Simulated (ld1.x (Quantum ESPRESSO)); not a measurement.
# Configuration tests for uranium (U) (RRKJ)

```
Element                 : uranium
Generator               : ld1.x (Quantum ESPRESSO) 7.5
Type                    : norm-conserving RRKJ (Kleinman–Bylander form)
Functional              : revPBE
Relativity              : scalar-relativistic
Frozen core             : [Xe] 4f14 5d10
Valence charge          : 14
Reference configuration : 5f3 6s2 6p6 6d1 7s1 7p0 (charge +1)
Partial waves           : 6s (bound): rc 1.55 bohr; 6p (bound): rc 2.80 bohr; 5f (bound): rc 1.45 bohr; 6d (bound): rc 2.95 bohr
Local potential         : the d channel
Core correction         : Bessel-smoothed model core inside 1.35 bohr
rho0                    : 0.01
```

Occupied shells without a wave of their own: 7s. They enter only through the test configuration that unscreens the potential, and ld1.x also counts them in the model core charge.

Energies are relative to the spin-unpolarised reference configuration 5f3 6s2 6p6 6d1 7s1 7p0; without spin polarisation the order of configurations can differ from experiment. Not all tests gave a result: 2 of 7 tests not solved or not reliable. Left out of the table: 5f3 6s2 6p6 6d1 7s2 7p0 (pseudo-atom not self-consistent, printed error -2.7 eV); 5f4 6s2 6p6 6d0 7s2 7p0 (solver errors, printed error -1317 eV).

ld1.x takes every shell without a wave as core, so the model core holds the 7s electrons as well and exchange and correlation see them twice. This cancels in the reference configuration, but the file is broken for other ones, and its errors say nothing about a proper core correction.

```csv
valence configuration,charge,ΔE all-electron (eV),error AE − PS (meV)
5f3 6s2 6p6 6d1 7s0 7p0,+2,11.913,-1761
5f3 6s2 6p6 6d0 7s0 7p0,+3,29.972,-2486
5f3 6s2 6p6 6d0 7s2 7p0,+1,-1.282,+1161
5f4 6s2 6p6 6d0 7s1 7p0,+1,-0.641,+13
5f3 6s2 6p5 6d1 7s2 7p0,+1,20.931,+1467
```

Levels in the configuration 5f3 6s2 6p6 6d0 7s0 7p0:

```json
{"level": "5f", "all-electron (eV)": "-25.664", "pseudo (eV)": "-27.077"}
{"level": "6s", "all-electron (eV)": "-70.425", "pseudo (eV)": "-71.712"}
{"level": "6p", "all-electron (eV)": "-45.467", "pseudo (eV)": "-46.615"}
```

These tests converged, but a pseudo level misses the all-electron one widely, so the file describes the atom poorly there or has found another state: 5f3 6s2 6p6 6d1 7s0 7p0: empty 7s by 2.5 eV; 5f3 6s2 6p6 6d0 7s0 7p0: empty 7s by 3.4 eV.

The potential misses its own reference levels by up to 1.2 eV, so it is not fit for use.

Cost: the run behind this took 2.8 s (wall time) on one thread (processor not recorded).
